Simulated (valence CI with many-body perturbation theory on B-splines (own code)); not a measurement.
# Hyperfine factors and g values of Cm XLVII

Computed by configuration interaction combined with many-body perturbation theory (CI+MBPT): four valence electrons over a frozen Dirac-Fock core [Kr] 4d10, a basis of 7 s, 7 p, 7 d, 7 f, 4 g, 2 h functions for each j, with the one-electron correlation potential Σ1 (screened to all orders), the two-electron term Σ2, the three-electron term Σ3, Breit, model QED; selected single and double excitations, second order for the rest, scaled by the run's own slope (own B-spline code, finite nucleus).

The last digits are not significant, and no measured levels were compared; by estimate large intervals hold to a few tenths of a per cent, small ones and those within an open d or f shell to about a per cent. Excitations out of the core, of the other parity, are not computed and may begin above about 264 eV (a cautious bound); beyond it only levels of the ground parity were kept, without lifetimes.

A/g_I is the dipole constant over the nuclear g factor μ/I (μ in nuclear magnetons, uniformly magnetised nucleus), B/Q the quadrupole constant per barn. Both hold the static response of the core; the bare values leave it out. Large factors of s and p1/2 electrons are usually good to 5 to 10 %; those of open d and f shells near neutrality can be off by tens of per cent, and small factors of p3/2, d and f electrons come from cancelling terms and can be off by a factor of two or in sign, in half-filled shells by more. B is blank for J = 1/2, where it vanishes, and for nearly pure S terms. Energies count from the lowest level. Levels with J = 0 are left out.

Levels are named by their leading jj configuration (3d3/2^4 stands for four electrons in 3d with j = 3/2), which in mixed levels can hold well under half, so a name can repeat and another be missing. Letters in brackets count levels of one name in rising energy.

```
                    Level  E (cm⁻¹)      g  A/g_I (MHz)  A/g_I bare  B/Q (MHz/b)  B/Q bare
            (4f5/2^4) J=4         0  0.758        15500       15000       -10900    -10000
            (4f5/2^4) J=2     48044  0.859        14600       14500         9940      9130
  (4f5/2^3 4f7/2) J=5 [a]    116830  0.936        11800       11800        -7810     -7190
  (4f5/2^3 4f7/2) J=4 [a]    146300  0.956        12200       12400       -11000    -10000
  (4f5/2^3 4f7/2) J=1 [a]    155880  0.243        28800       26900         2310      2090
  (4f5/2^3 4f7/2) J=6 [a]    157080  0.972        11400       11600         -927      -919
      (4f5/2^3 4f7/2) J=7    166650  0.989        11300       11500         7200      6430
  (4f5/2^3 4f7/2) J=3 [a]    169170  0.966        12000       12200        -9440     -8590
  (4f5/2^3 4f7/2) J=2 [a]    172320  0.764        16100       15600        -5160     -4630
      (4f5/2^3 4f7/2) J=8    172790  1.002        11100       11400        15500     13900
  (4f5/2^3 4f7/2) J=3 [b]    178140  1.053         9310        9700        11500     10500
  (4f5/2^3 4f7/2) J=2 [b]    187730  1.334         3980        5330        -4200     -4000
  (4f5/2^3 4f7/2) J=5 [b]    206150  1.061         9590       10100         1400      1040
  (4f5/2^3 4f7/2) J=4 [b]    233430  1.131         8050        8730        16800     15200
  (4f5/2^3 4f7/2) J=1 [b]    254680  1.492        -2160        -626         4390      3960
(4f5/2^2 4f7/2^2) J=6 [a]    261860  1.000        10100       10300        -2510     -2320
  (4f5/2^3 4f7/2) J=4 [c]    267970  1.108         8560        9170          930       725
  (4f5/2^3 4f7/2) J=6 [b]    278290  1.064         9790       10300        14000     12600
(4f5/2^2 4f7/2^2) J=7 [a]    283120  1.045         9590        9960         1600      1350
  (4f5/2^3 4f7/2) J=5 [c]    289430  1.152         8200        9030        21500     19500
  (4f5/2^3 4f7/2) J=2 [c]    292580  1.302         3260        4360        10000      9120
(4f5/2^2 4f7/2^2) J=8 [a]    294460  1.063         9440        9900         8100      7170
  (4f5/2^3 4f7/2) J=3 [c]    294730  1.173         6810        7590         1250      1030
(4f5/2^2 4f7/2^2) J=4 [a]    301160  0.997        11100       11400       -10600     -9560
(4f5/2^2 4f7/2^2) J=5 [a]    306710  1.062         8710        9080        -1680     -1640
(4f5/2^2 4f7/2^2) J=2 [a]    308840  0.979        11000       11200         2060      1790
(4f5/2^2 4f7/2^2) J=3 [a]    311240  0.957        11500       11700        -8290     -7530
(4f5/2^2 4f7/2^2) J=1 [a]    319960  1.013        10900       11300        -1360     -1270
(4f5/2^2 4f7/2^2) J=2 [b]    325870  1.280         3840        4880          680       618
    (4f5/2^2 4f7/2^2) J=9    326610  1.033         9970       10300        24000     21700
(4f5/2^2 4f7/2^2) J=8 [b]    329470  1.009        10400       10700        12600     11500
(4f5/2^2 4f7/2^2) J=4 [b]    333000  1.191         5740        6500         1750      1410
(4f5/2^2 4f7/2^2) J=5 [b]    338710  1.044        10200       10700        -3860     -3510
(4f5/2^2 4f7/2^2) J=2 [c]    341750  0.736        17600       17200         1190      1200
(4f5/2^2 4f7/2^2) J=6 [b]    342060  1.036         9910       10300          412       338
(4f5/2^2 4f7/2^2) J=7 [b]    352320  1.044        10100       10500         7160      6480
(4f5/2^2 4f7/2^2) J=3 [b]    353850  1.116         7420        7940         7880      7180
(4f5/2^2 4f7/2^2) J=4 [c]    357550  1.024         8890        9050        13400     12300
```

Time and hardware: the calculation behind this took 2.6 min of wall time on one thread of Intel Xeon at 2.3 GHz. The host was shared, so the time is rough.
